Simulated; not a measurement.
## Telling isomers of C2H6F2Si apart by their spectra

These gas-phase data were calculated for one isomer of C2H6F2Si at PBE0-D3(BJ)/def2-SVP (harmonic, unscaled wavenumbers; equilibrium rotational constants with average atomic masses):

* rotational constants: 5.4, 2.549, 2.454 GHz
* all wavenumbers above 1500 cm⁻¹: 3178, 3176, 3067, 3063, 2241, 2237

Candidates:

(1) `C[Si](C)(F)F`, a singlet
(2) `C[SiH2]C(F)F`, a singlet
(3) `C[Si@@H](F)CF`, a singlet

Question: Which structure fits?

Answer: Candidate (2). The band at 2241 cm⁻¹ lies where the Si–H stretch is expected; (1) has no mode between 2000 and 2380 cm⁻¹. 2 modes lie between 2000 and 2380 cm⁻¹, one for each Si–H bond, while (3) has 1.

The same quantities for all candidates:

```tsv
	rotational constants (GHz)	wavenumbers above 1500 cm⁻¹	E above the lowest, PBE0-D3(BJ)/def2-SVP (kcal/mol)
(1)	3.692, 3.41, 3.328	3175, 3175, 3172, 3170, 3066, 3065	0.0
(2)	5.4, 2.549, 2.454	3178, 3176, 3067, 3063, 2241, 2237	100.0
(3)	5.555, 2.644, 1.986	3176, 3167, 3118, 3062, 3054, 2261	60.9
```

Each candidate is one conformer. Programs: an electronic-structure code.

Cost: 6 timed runs behind this (inputs of 11 atoms) took 7.8 to 84 s of wall time each (median 45 s), on 2 threads of Intel Xeon 6975P-C (Granite Rapids). Launch command: `dft run input.yaml --threads 2 --pin off --max-ram 5220MiB --events-out events.jsonl --progress --plain --runs-dir runs`. The hosts were shared, and the program was a development build.
